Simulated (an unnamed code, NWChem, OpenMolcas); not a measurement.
**Worked example: BBrF2 + CCl2F → BF2 + CBrCl2F**

Gas-phase species: BBrF2 `FB(F)Br`, singlet; CCl2F (dichlorofluoromethyl radical) `F[C](Cl)Cl`, doublet; BF2 `F[B]F`, doublet; CBrCl2F (bromodichlorofluoromethane) `FC(Cl)(Cl)Br`, singlet. A radical takes Br: the energy is the difference in strength between the B–Br bond broken and the C–Br bond made.

Shapes, held fixed at every level: PBE0-D4/def2-TZVP. Programs: unnamed code, NWChem 7.3.0, OpenMolcas 26.06. A level may come from different programs for different species; with the same settings they agree closely. The zero-point and thermal change to 298 K, harmonic and unscaled (PBE0-D4/def2-TZVP), is -2.1 kJ/mol.

At CCSD(T)/def2-TZVPP; 1 Eh = 2625.50 kJ/mol:

| species | energy (Eh) |
| --- | --- |
| BBrF2 | -2797.137381 |
| CCl2F | -1057.152760 |
| BF2 | -224.306019 |
| CBrCl2F | -3629.912342 |

Task: Work out ΔH(298 K) of the reaction at this level.

Result: 
1. Products less reactants: (-224.306019) + (-3629.912342) − [(-2797.137381) + (-1057.152760)] = 0.071780 Eh = +188.5 kJ/mol.
2. With the thermal change: +188.5 + (-2.1) = +186.4 kJ/mol.

Other levels give +179.9 (PBE-D4/def2-TZVPP) to +226.8 kJ/mol (HF/def2-SVP). No measured value is set beside it here. Open shells run unrestricted. Relativity is left out for Br. Outer-core shells of Br are correlated, in sets that cover them unevenly.
